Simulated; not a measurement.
Neutral rutherfordium, 104 electrons, occupied as [Rn] 5f14 6d2 7s2. Calculated with a radial shooting solver on a logarithmic mesh with Libxc functionals: scalar-relativistic Kohn-Sham, r2SCAN, spin-polarised, spherical densities, finite nucleus; open shells are filled with parallel spins first (spin-orbit coupling, left out, can overturn this in heavy ions); meta-GGA in the generalised Kohn-Sham scheme; Fermi nuclear charge, rms radius 5.95 fm (estimated from 0.836 A^(1/3) + 0.57 fm); hard spherical wall at 6 bohr.

Local quantities along the radius. ELF = 1/(1 + alpha^2) is the electron localisation function; alpha = (tau - tau_W)/tau_unif compares the Pauli kinetic energy density with that of the uniform gas (summed over spins). tau is taken from the large components.

```
   r/bohr * ELF (the largest magnitude, 1, reaches the edge; | marks zero)
0.0004846 |                                                      *
0.0006515 |                                                      *
 0.000883 |                                                      *
 0.001187 |                                                      *
 0.001609 |                                                      *
 0.002163 |                                                      *
 0.002908 |                                                      *
 0.003941 |                                                      *
 0.005299 |                                                     *
 0.007182 |                                                 *
 0.009655 |                                      *
  0.01298 |                     *
  0.01759 |                   *
  0.02365 |                               *
  0.03206 |                                        *
   0.0431 |                                   *
  0.05795 |                   *
  0.07853 |                          *
   0.1056 |                                     *
   0.1431 |                       *
   0.1924 |                      *
   0.2587 |                                      *
   0.3506 |                        *
   0.4713 |                   *
   0.6388 |                                  *
   0.8588 |                          *
    1.155 |                         *
    1.565 |                         *
    2.104 |               *
    2.851 |                  *
    3.833 |                          *
    5.154 |      *
```

On this mesh the ELF has minima near r = 0.015, 0.067, 0.17, 0.40, 2.4 bohr, which separate the shells, and maxima near 0.032 (0.75), 0.11 (0.70), 0.26 (0.71), 0.64 (0.64), 1.3 (0.50), 3.8 (0.49).

Self-consistent cycle (total energy in hartree, residual of the potential): 1: -38457.21486, 1e+01; 2: -38464.33184, 8e+00; 3: -38465.42158, 2e+00; 4: -38465.46045, 3e-01; 5: -38465.56822, 1e-02; 6: -38465.57402, 4e-03; 7: -38465.57376, 8e-04; 8: -38465.57377, 4e-04; 9: -38465.57377, 1e-04; 10: -38465.57377, 7e-05; 11: -38465.57377, 1e-05; 12: -38465.57377, 2e-07.

Run time: the run behind this took 0.47 s of wall time on one thread (processor not recorded).
